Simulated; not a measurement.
All-electron atom: Sr2+ in [Kr].

Method: Dirac Kohn-Sham, Wu-Cohen GGA, spin-unpolarised, spherical densities, point nucleus; computed with a radial shooting solver on a logarithmic mesh with Libxc functionals.

Energy parts (eV):
| part | energy |
|---|---|
| total | -86494.463 |
| kinetic | 89097.481 |
| electron-nucleus | -208245.764 |
| Hartree | 35489.413 |
| exchange-correlation | -2835.593 |

Orbitals (lengths in bohr, moments of r in powers of bohr):
orbital  occ.  eigenvalue (eV)   <1/r>
1s1/2       2        -15942.10   38.99
2s1/2       2        -2170.416   8.777
2p1/2       2        -1977.039   8.751
2p3/2       4        -1908.620   8.411
3s1/2       2        -347.3629   2.934
3p1/2       2        -277.1119   2.825
3p3/2       4        -266.6164   2.743
3d3/2       4        -143.1282   2.521
3d5/2       6        -141.2968   2.499
4s1/2       2         -54.7295  0.9973
4p1/2       2         -37.3291  0.8725
4p3/2       4         -36.1358  0.8517

The highest occupied level is 4p3/2 at -36.136 eV. For comparison, the ionisation energy in NIST's Atomic Spectra Database is 42.884 eV (measured). In exact Kohn-Sham theory the highest level is minus the ionisation energy, but local and semilocal functionals leave it too shallow, through self-interaction and a potential that decays too fast; potentials with the right tail come closer. Summed over all electrons, <r^2> = 26.18 bohr^2, which gives a Langevin (diamagnetic) susceptibility term of -20.7 x 10^-6 cm^3/mol.

Cost: the run behind this took 0.08 s (wall time) on one thread (processor not recorded).
